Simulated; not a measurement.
Reactions of Cl$_{3}$F$_{3}$OSi$_{2}$ (`F[Si](F)(F)O[Si](Cl)(Cl)Cl`).

Isolated molecules relaxed with PBE0-D4/def2-TZVP; ΔE leaves out vibrations. CBS: MP2 limit from def2 TZ/QZ plus the TZ coupled-cluster correction, frozen cores. This one scheme is used for every species. Functionals use def2-TZVPP. def2 core potentials past Kr. For I outer-core shells are correlated without core-valence functions, which leaves a few kJ/mol of doubt a bond. Each species was taken in one conformer, which may not be the lowest.

| reaction | B2PLYP (eV) | CCSD/CBS(def2) (eV) | PBE-D4 (eV) | ωB97M-V (eV) | CCSD(T)/CBS(def2) (eV) |
| --- | --- | --- | --- | --- | --- |
| `F[Si](F)(F)O[Si](Cl)(Cl)Cl` + `C=CCS` → `F[Si](F)(F)CS` + `C=CO[Si](Cl)(Cl)Cl` | 1.68 | 1.75 | 1.45 | 1.59 | 1.71 |
| `F[Si](F)(F)O[Si](Cl)(Cl)Cl` + CH₃OH → `CO[Si](Cl)(Cl)Cl` + `O[Si](F)(F)F` | 0.01 | 0.05 | 0.02 | 0.02 | 0.03 |
| `F[Si](F)(F)O[Si](Cl)(Cl)Cl` + `C=CNC` → `CN[Si](F)(F)F` + `C=CO[Si](Cl)(Cl)Cl` | 0.91 | 0.89 | 0.85 | 0.84 | 0.87 |
| `F[Si](F)(F)O[Si](Cl)(Cl)Cl` + H₂ → `Cl[SiH](Cl)Cl` + `O[Si](F)(F)F` | 0.94 | 0.98 | 0.92 | 1.00 | 1.01 |
| `F[Si](F)(F)O[Si](Cl)(Cl)Cl` + `C#CC` → `C#C[Si](Cl)(Cl)Cl` + `CO[Si](F)(F)F` | 1.64 | 1.69 | 1.59 | 1.67 | 1.66 |
| `F[Si](F)(F)O[Si](Cl)(Cl)Cl` + H₂ → `F[SiH](F)F` + `O[Si](Cl)(Cl)Cl` | 1.01 | 1.07 | 0.95 | 1.05 | 1.08 |
| `F[Si](F)(F)O[Si](Cl)(Cl)Cl` + CH₃NH₂ → `CN[Si](F)(F)F` + `O[Si](Cl)(Cl)Cl` | 0.49 | 0.52 | 0.41 | 0.46 | 0.50 |
| `F[Si](F)(F)O[Si](Cl)(Cl)Cl` + `N=C=O` → `O=C=N[Si](F)(F)F` + `O[Si](Cl)(Cl)Cl` | 0.24 | 0.28 | 0.23 | 0.26 | 0.28 |
| `F[Si](F)(F)O[Si](Cl)(Cl)Cl` + HI → `F[Si](F)(F)I` + `O[Si](Cl)(Cl)Cl` | 0.59 | 0.61 | 0.40 | 0.56 | 0.57 |
| `F[Si](F)(F)O[Si](Cl)(Cl)Cl` + NH₃ → `N[Si](Cl)(Cl)Cl` + `O[Si](F)(F)F` | 0.50 | 0.53 | 0.46 | 0.49 | 0.52 |

Largest T1 diagnostic: 0.018, for `N=C=O`.

Wall times of runs on species here (2 to 11 atoms): PBE-D4/def2-TZVPP single point (23 runs), 0.1 to 13 s each on 2 to 4 threads, plus one NVIDIA H100 GPU for 2 of the runs; PBE0-D4/def2-TZVP vibrational analysis (21 runs), 0.15 s to 3.6 min each on 2 to 4 threads, plus one NVIDIA H100 GPU for one of the runs. They ran on various AMD EPYC, Arm Neoverse and Intel Xeon processors (where recorded). Some hosts and some GPUs were shared with other jobs. The program was a development build.
